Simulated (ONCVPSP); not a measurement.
## Cutoff test, plutonium, ONCV

ONCVPSP 4.0.1 input, shortened (lines: element, Z, core and valence counts, functional; n l f; lmax; l rc ep ncon nbas qcut; lloc lpopt rc5 dvloc0; l nproj debl; icmod fcfact rcfact), PBE, fully relativistic:

```
  Pu 94.00   13    4        4      upf
    1    0    2.00
    2    0    2.00
    2    1    6.00
    3    0    2.00
    3    1    6.00
    3    2   10.00
    4    0    2.00
    4    1    6.00
    4    2   10.00
    4    3   14.00
    5    0    2.00
    5    1    6.00
    5    2   10.00
    5    3    6.00
    6    0    2.00
    6    1    6.00
    7    0    2.00
    3
    0    2.30    0.00    4    9    4.20
    1    1.65    0.00    4    8    5.90
    2    2.30    0.18    4    8    4.40
    3    1.70    0.00    3    8   11.40
    4    3    1.55    2.00
    0    2    3.30
    1    2    2.60
    2    1    1.10
    3    1    2.30
    0    0.00    0.00
```

Open shells are filled in proportion to 2j + 1.

In the d channel the program set the typed energies aside and used 0.050 Ha (j = l + 1/2; the other j can differ).

Problem. For each optimised wave give the share of its norm inside rc, the residual kinetic energy above qcut (Ha) and the cutoffs (Ha) for errors of 10, 1, 0.1 and 0.01 mHa per electron.

Solution.

```
               wave  norm inside rc  residual KE  10 mHa  1 mHa  0.1 mHa  0.01 mHa
                 6s           0.959      1.6e-04     3.2    7.1     12.1      43.7
                 7s           0.067      1.5e-04     2.4    6.8      9.8      36.9
           6p j=3/2           0.399      6.7e-05    10.7   14.2     17.1      33.8
p projector 2 j=3/2           0.083      8.6e-04    10.6   16.1     90.6     104.8
           6p j=1/2           0.585      7.6e-04    12.7   17.1     61.2      76.6
p projector 2 j=1/2           0.079      9.1e-04    12.8   17.3     31.2      68.5
d projector 1 j=5/2           0.410      7.5e-05     3.6    5.0      8.9      36.3
d projector 1 j=3/2           0.449      6.9e-05     4.0    5.4      8.0      37.0
           5f j=7/2           0.716      3.6e-06    37.0   44.4     50.9      57.2
           5f j=5/2           0.746      6.3e-07    37.3   44.6     50.8      55.6
```

The occupied waves need 45 Ha and 61 Ha for 1 and 0.1 mHa. Note: no bound ghost flagged; GHOST(+) flagged for s at 82.4 eV. 3 of 4 tests not solved or not reliable.

The ONCVPSP run behind this took 5.8 s of wall time on one thread (processor not recorded).
